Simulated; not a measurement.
Trial structure: PbCl4, start shape: square pyramidal with the centre at the apex.

```xyz
5

Pb     0.0000     0.0000     0.8387
Cl     2.2483     0.0000    -0.2097
Cl     0.0000     2.2483    -0.2097
Cl    -2.2483     0.0000    -0.2097
Cl     0.0000    -2.2483    -0.2097
```
Charge 0, spin multiplicity 1.

Question: Describe the outcome of relaxing it with B3LYP (VWN5)-D3(BJ)/def2-TZVP with def2 ECPs, restricted.

Answer: After 6 energy evaluations the energy has fallen by 38.6 kcal/mol and the intended bonds are there, in a shape that is square planar. The end point (D4h): first-order saddle, 76i cm⁻¹. The lowest imaginary mode moves mainly Cl2, Cl3, Cl4, Cl5.
Followed downhill from there, the structure relaxes by a further 28.5 kcal/mol and now the bonds are those of the previous point, in a shape that is tetrahedral (now against before: Cl–Pb 2.41 against 2.45 Å; sorted bond angles differing by up to 70°). The end point (Td): minimum.

Final geometry:
```xyz
5

Pb     0.0000     0.0000     0.0000
Cl     1.9652     0.0000     1.3893
Cl     0.0000     1.9652    -1.3894
Cl    -1.9652     0.0000     1.3894
Cl     0.0000    -1.9652    -1.3894
```

Spin–orbit coupling is left out, which matters for heavy atoms. Bonds are judged by distance (1.2 times the sum of covalent radii, 1.32 for bridging hydrogen, 1.5 where pieces are held stiffly; atoms across a flat four-ring of two O, N, S or halogen bridges, and doubly bridged s-block atoms, are not joined).
